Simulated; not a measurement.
Results of a calculation; reference values are marked as such.
Effect of the nuclear size on the rutherfordium ion Rf+, [Rn] 5f14 6d1 7s2. Level of theory: Dirac Kohn-Sham, BLYP, spin-unpolarised, spherical densities, finite nucleus; open shells fill j = l - 1/2 first; Fermi nuclear charge, rms radius 5.95 fm (a radial shooting solver on a logarithmic mesh with Libxc functionals). The rms radius is varied about that value; shifts are against it.

rms radius (fm),total energy shift (eV),density at nucleus (e/bohr^3),1s1/2 shift (meV),2s1/2 shift (meV),6s1/2 shift (meV),6p1/2 shift (meV),7s1/2 shift (meV),6d3/2 shift (meV),7p1/2 (empty) shift (meV)
5.0364,-345,1.954e+07,-128000,-24700,-92.0,-3.18,-7.90,5.61,1.65
5.4353,-197,1.843e+07,-72800,-14100,-52.4,-1.82,-4.50,3.20,0.940
5.9532,0,1.719e+07,0.000,0.000,0.000,0.000,0.000,0.000,0.000
6.3461,152,1.637e+07,56300,10900,40.4,1.43,3.47,-2.47,-0.725
7.1438,468,1.495e+07,173000,33400,124,4.45,10.7,-7.60,-2.22

Slopes of the eigenvalues against <r^2> in GHz/fm^2, as finite differences over the two radii next to the reference (eigenvalue slopes, not the field-shift constants of lines): 1s1/2 2910000, 2s1/2 562000, 6s1/2 2090, 6p1/2 73.3, 7s1/2 180, 6d3/2 -128, 7p1/2 (empty) -37.5.

Timing: 5 timed runs behind this took 0.24 to 0.25 s of wall time each (median 0.24 s), on one thread (processor not recorded).
